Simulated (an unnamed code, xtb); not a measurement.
**Relative energy of two isomers of C3H8O2SeSi**

Structure a: `C[Se][SiH]1OCCO1`, a singlet. Structure b: `C[Si]1([SeH])OCCO1`, a singlet. Both are isolated molecules in the gas phase, relaxed with PBE0-D3(BJ)/def2-SVP, each in the lowest conformer that the search found.

Question: Estimate which is lower in electronic energy at CCSD(T)/def2-SVP + ΔMP2/def2-TZVPP, and by roughly how much.

Answer: The CCSD(T)/def2-SVP + ΔMP2/def2-TZVPP calculation puts structure b lower, by 57.5 kJ/mol.

The same difference at several levels:

```
                             level              geometry  E(b) − E(a) (kJ/mol)  departure from the last row (kJ/mol)  job, with rough time for the two
                          GFN2-xTB              GFN2-xTB                   +14.4                                 +72.0                      optimisation
                         HF/STO-3G              GFN2-xTB                   −45.1                                 +12.4              single point, 0.62 s
                r2SCAN-D4/def2-SVP              GFN2-xTB                   −65.4                                  −7.9               single point, 5.1 s
              PBE0-D3(BJ)/def2-SVP  PBE0-D3(BJ)/def2-SVP                   −60.6                                  −3.0                optimisation, 85 s
                       HF/def2-SVP  PBE0-D3(BJ)/def2-SVP                   −61.1                                  −3.6           part of the CCSD(T) run
                      MP2/def2-SVP  PBE0-D3(BJ)/def2-SVP                   −60.3                                  −2.8           part of the CCSD(T) run
                  CCSD(T)/def2-SVP  PBE0-D3(BJ)/def2-SVP                   −59.0                                  −1.5                      single point
CCSD(T)/def2-SVP + ΔMP2/def2-TZVPP  PBE0-D3(BJ)/def2-SVP                   −57.5                                                   single point, 2.6 min
```

As drawn, b has 1 C–Si, 1 Se–H in place of 1 C–Se, 1 Si–H.

GFN2-xTB puts the two in the other order. The largest departure from CCSD(T)/def2-SVP + ΔMP2/def2-TZVPP is that of GFN2-xTB, 72.0 kJ/mol. The last row adds to CCSD(T) the change of the MP2 difference between the two basis sets, here +1.5 kJ/mol.

With thermal terms from frequencies at re-optimised GFN2-xTB minima (ideal gas, soft modes damped towards free rotors, one conformer each, 298.15 K, 1 atm): on the last row, ΔE + ΔZPE = −60.4, ΔH = −59.4, ΔG = −61.6 kJ/mol.

The correlated steps freeze 19 core orbitals; the filled d shell of Se is correlated, in a basis made for valence electrons. Programs: unnamed code, xtb 6.7.1; the last row on 4 threads of Arm Neoverse V1 on a shared host.
